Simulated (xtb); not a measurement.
C2H12N2Si2, SMILES C([SiH2]C)N[SiH2]N. All values are semi-empirical tight-binding results from xtb (GFN2-xTB unless named), good for trends rather than for accurate numbers. Geometry optimised at GFN2-xTB. The structure was generated by enumeration, and PubChem lists no compound with its InChIKey, so it may never have been made. The values are those of a single conformer.

Estimate the properties. (The exact figures need the calculation; the answer reports its results.)


```json
{
  "orbital_gap": "4.86 eV",
  "dipole_moment": "1.46 D",
  "zero_point_energy": "86.3 kcal/mol",
  "G − E(el) at 298.15 K (modified RRHO)": "63.4 kcal/mol",
  "static polarisability (D4 model)": "102.2 bohr³",
  "solvation energy, GFN2-xTB/ALPB(water)": "-2.4 kcal/mol",
  "solvation energy, GFN2-xTB/ALPB(toluene)": "-3.9 kcal/mol"
}
```
